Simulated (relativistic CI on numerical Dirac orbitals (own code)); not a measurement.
**Es73+: sensitivity of the levels to the model**

Base calculation: Dirac-Coulomb-Breit CI, separate exchange-only KLI orbitals for each configuration, model QED (radiative potential, 1s self-energy scaled to tabulated hydrogen-like ionisation energies), unscaled Slater integrals.

Configuration list (outside the closed core [Ne]): 3s2 3p6 3d8, 3s2 3p5 3d9, 3s2 3p4 3d10, 3s 3p6 3d9, 3p6 3d10, 3s 3p5 3d10, 3s2 3p6 3d7 4s, 3s2 3p6 3d7 4p, 3s2 3p4 3d9 4s, 3s2 3p6 3d7 4d, 3s2 3p5 3d8 4s, 3s2 3p6 3d7 4f, 3s2 3p4 3d9 4p, 3s2 3p4 3d9 4d, 3s2 3p5 3d8 4p, 3s2 3p6 3d6 4s2. Levels of other configurations are missing.

Variants: (1) valence Slater integrals scaled by 0.9; (2) QED terms removed; (3) non-relativistic limit. Shifts of the energy above 3s2 3p6 3d8 3F_4, in eV, for the lowest level and the first level of each name with at least 55 % of one term (blank where a level changes its place among those of its configuration and J or its character, or is not in the variant):

| Level | Base | Δ(1) | Δ(2) | Δ(3) |
| --- | --- | --- | --- | --- |
| 3s2 3p6 3d8 3F_4 | 0.00 | 0.00 | 0.00 | 0.00 |
| 3s2 3p6 3d8 1S_0 | 44.97 | -3.84 | +0.01 |  |
| 3s2 3p6 3d8 3F_3 | 267.18 | +0.43 | -0.59 | -267.18 |
| 3s2 3p6 3d8 1G_4 | 287.35 | -1.81 | -0.59 | -260.44 |
| 3s2 3p6 3d8 3P_1 | 290.23 | -1.59 | -0.59 | -270.77 |
| 3s2 3p6 3d8 3F_2 | 544.80 | -0.15 | -1.18 |  |
| 3s2 3p6 3d8 3P_0 | 581.15 | -3.48 | -1.17 |  |
| 3s2 3p5 3d9 3F°_4 | 807.48 | +2.40 | +2.59 | -310.81 |
| 3s2 3p5 3d9 3D°_3 | 845.86 | -1.22 | +2.60 |  |
| 3s2 3p5 3d9 1P°_1 | 862.36 | -2.68 | +2.61 |  |
| 3s2 3p5 3d9 3P°_0 | 1108.88 | -0.89 | +2.01 | -586.49 |
| 3s2 3p4 3d10 3P_2 | 1663.44 | -0.44 | +5.16 | -635.02 |
| 3s2 3p4 3d10 1S_0 | 1694.56 | -3.52 | +5.15 |  |
| 3s2 3p5 3d9 3F°_2 | 2460.69 | +0.57 | +1.97 |  |
| 3s 3p6 3d9 3D_3 | 2597.03 | 0.00 | +14.52 | -1792.68 |
| 3s 3p6 3d9 3D_1 | 2869.28 | -0.03 | +13.94 | -2064.93 |
| 3s2 3p4 3d10 3P_1 | 3042.47 | +0.15 | +5.14 | -2014.04 |
| 3s2 3p4 3d10 1D_2 | 3063.14 | -2.79 | +5.48 | -2003.96 |
| 3s 3p5 3d10 3P°_2 | 3406.46 | +1.04 | +17.11 | -2105.77 |
| 3s 3p5 3d10 1P°_1 | 3459.64 | -4.21 | +17.10 |  |
| 3s2 3p6 3d7 4s 5F_4 | 3553.41 | +1.70 | -6.01 |  |
| 3s2 3p6 3d7 4s 3H_6 | 3573.06 | -0.78 | -6.01 | +460.63 |

At this charge energies of transitions that change n are usually good to better than 1 %, and those within a shell (Δn = 0) to a few per cent.

Ionisation energy from the two ground configurations alone: base 9326.84 eV. The NIST ASD value (theoretical) is 9330 eV.

LS names give the leading component of a level, which can be under half, so a name can repeat, a term be missing and a line seem to break the LS rules.

Timing: 4 timed runs behind this needed 0.83 to 1.6 s of wall time each, on one thread (processor not recorded).
